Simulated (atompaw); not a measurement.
## Building the PAW (atompaw) potential for zinc (LDA (PW92), scalar-relativistic).

atompaw 4.2.0.5 was run on this input:

```
Zn 30
LDA-PW scalarrelativistic loggrid 1500 logderivrange -8 5 326
4 4 3 0 0 0
4 1 0
0 0 0
c
c
c
v
c
v
v
v
2
2.00 1.60 1.45 1.45
y
2.25
n
n
y
1.55
n
custom polynom vanderbiltortho gaussian
3 0 vpsmatchnc
2.00
2.00
0.75
2.00
1.25
1.25
PWSCFOUT
UPFDX 0.0125d0 UPFXMIN -7.d0 UPFZMESH 30.d0
END
```

Command:

```bash
atompaw < Zn.input > Zn.log
```

The program printed (summary file):

```
[... start of the log left out ...]
   Valence                  :     -446.62618210634014

 PAW parameters:
       lmax =            2
         rc =    2.0011757162987696
        irc =         1060
   rc_shape =    1.6092438276243568
    rc_vloc =    1.4552241739300231
    rc_core =    1.4552241739300231
   Vloc: VPS match (norm-conservation) with l= 3;e=   0.0000E+00
   Projector type: polynomial pseudization + Vanderbilt ortho.
   Gaussian compensation charge shape with gausstol =   1.0000E-04

 Number of basis functions     6
 No.   n  nodes  l      Energy         Cp coeff         Occ
  1    4    3    0   -0.4571273E+00  0.5008959E+02  0.2000000E+01
  2  999    4    0    0.2250000E+01  0.6205396E+00  0.0000000E+00
  3    3    1    1   -0.6119749E+01 -0.5665702E+01  0.6000000E+01
  4    4    2    1   -0.9037604E-01  0.7421944E+01  0.0000000E+00
  5    3    0    2   -0.7661957E+00 -0.1368032E+02  0.1000000E+02
  6  999    1    2    0.1550000E+01 -0.3989159E+02  0.0000000E+00

 Eigenvalues of overlap operator (in the basis of projectors):
    1       -2.13314536E-03
    2        4.95513465E-01
    3        3.35536690E+00
    4        4.72834084E+02
    5        3.31504255E+03
    6        9.54328502E+04

The overlap operator has at least one negative eigenvalue!
It might be not positive definite...
Program is stopping.
This probably means that your projectors are too similar
or that your PAW basis is incomplete.
Advice: try to change your input parameters (f.i. : reference energies).
```

The run stopped because the overlap operator built from these waves and projectors is not positive definite.

The run took about 5.4 s on one core of a shared server CPU.
